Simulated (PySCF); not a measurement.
Quadrupole couplings in AuCl3(SMe2) (SMILES C[S](C)->[Au]([Cl])([Cl])[Cl])

Bonds: Au1-Cl2 2.313 Å, Au1-Cl3 2.286 Å, Au1-Cl4 2.313 Å, Au1-S5 2.401 Å, S5-C6 1.801 Å, S5-C7 1.801 Å. C6 carries H8, H9, H10; C7 carries H11, H12, H13.

Level of theory for the field gradients with picture change: PBE0/pcSseg-1 (x2c-TZVPall-2c with s functions decontracted on Au), 2c X2C, spin–orbit coupling included (SNSO), gas phase, Gaussian nuclear model, structure from PBE0-D3(BJ)/def2-SVP (PySCF integrals, density fitting).

Quadrupole moments (barn): 197Au 0.547, 35Cl -0.08165, 33S -0.0678. Density functionals give field gradients at transition metals only roughly, most of all for d10 centres.

(1) Give Vzz, the asymmetry η and eQq/h.

(2) Where would the pure NQR of 197Au at Au1 lie?

(3) What do the heavy atoms' gradients become without picture change?

## Answers

(1) 
| nucleus | atoms | Vzz (au) | η | eQq/h (MHz) |
| --- | --- | --- | --- | --- |
| 197Au | Au1 | -0.644 | 0.89 | -82.8 |
| 35Cl | Cl2/Cl4 | 3.364 | 0.07 | -64.5 |
| 35Cl | Cl3 | 3.912 | 0.12 | -75.1 |
| 33S | S5 | -1.947 | 0.48 | 31.0 |

(2) I = 3/2: ν = ½|eQq/h|(1 + η²/3)^½ = 47 MHz, an estimate for the free molecule; solids mostly lie some per cent lower.

(3) 
| atoms | with picture change | without |
| --- | --- | --- |
| Au1 | -0.644 | 2.466 |

Vzz in au. Without picture change the untransformed operator acts on decoupled orbitals, whose amplitude near the nucleus is too large.

The PySCF run behind this (13 atoms in its input) took 13 min of wall time on one thread of Arm Neoverse V2, with a peak memory of 2.2 GiB. The host was shared, so the time is rough.
